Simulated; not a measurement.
The numbers below are computed, except where a source is named.
Minus the highest occupied eigenvalue as an estimate of the ionisation energy, Fr20+ to Fr39+. The LB94 potential has the -1/r tail that LDA and GGA lack but no energy functional. Level of theory: scalar-relativistic Kohn-Sham, LB94 model potential, spin-polarised, spherical densities, finite nucleus; open shells are filled with parallel spins first (spin-orbit coupling, left out, can overturn this in heavy ions); Fermi nuclear charge, rms radius 5.6951 fm (a radial shooting solver on a logarithmic mesh with Libxc functionals).

species,configuration,HOMO,-e(HOMO) (eV),<r> (bohr),"IE, NIST (eV)",kind
Fr20+,[Kr] 4d10 4f14 5s2 5p5,5p down,557.92,0.772,560,theory
Fr21+,[Kr] 4d10 4f14 5s2 5p4,5p down,588.06,0.764,590,theory
Fr22+,[Kr] 4d10 4f14 5s2 5p3,5p up,619.69,0.760,620,theory
Fr23+,[Kr] 4d10 4f14 5s2 5p2,5p up,650.36,0.752,690,theory
Fr24+,[Kr] 4d10 4f14 5s2 5p1,5p up,681.56,0.745,720,theory
Fr25+,[Kr] 4d10 4f14 5s2,5s,808.65,0.683,810,theory
Fr26+,[Kr] 4d10 4f14 5s1,5s up,843.39,0.678,850,theory
Fr27+,[Kr] 4d10 4f14,4f,961.21,0.379,910,theory
Fr28+,[Kr] 4d10 4f13,4f down,1016.7,0.374,980,theory
Fr29+,[Kr] 4d10 4f12,4f down,1073.3,0.369,1040,theory
Fr30+,[Kr] 4d10 4f11,4f down,1131.0,0.365,1110,theory
Fr31+,[Kr] 4d10 4f10,4f down,1189.8,0.361,1180,theory
Fr32+,[Kr] 4d10 4f9,4f down,1249.6,0.356,1250,theory
Fr33+,[Kr] 4d10 4f8,4f down,1310.4,0.352,1320,theory
Fr34+,[Kr] 4d10 4f7,4f up,1383.2,0.348,1380,theory
Fr35+,[Kr] 4d10 4f6,4f up,1446.7,0.344,1460,theory
Fr36+,[Kr] 4d10 4f5,4f up,1511.1,0.340,1530,theory
Fr37+,[Kr] 4d10 4f4,4f up,1576.6,0.336,1600,theory
Fr38+,[Kr] 4d10 4f3,4f up,1643.1,0.333,1670,theory
Fr39+,[Kr] 4d10 4f2,4f up,1710.6,0.329,1740,theory

Reference values: NIST Atomic Spectra Database (exp. = measured, semi-emp. = semi-empirical, theory = theoretical value adopted there). Open shells are spherical and high-spin; term and fine-structure splittings are not resolved. Spin-orbit splitting is averaged out at the scalar-relativistic level.

Timing: 20 timed runs behind this needed 0.28 to 0.4 s of wall time each (median 0.33 s), on one thread (processor not recorded).
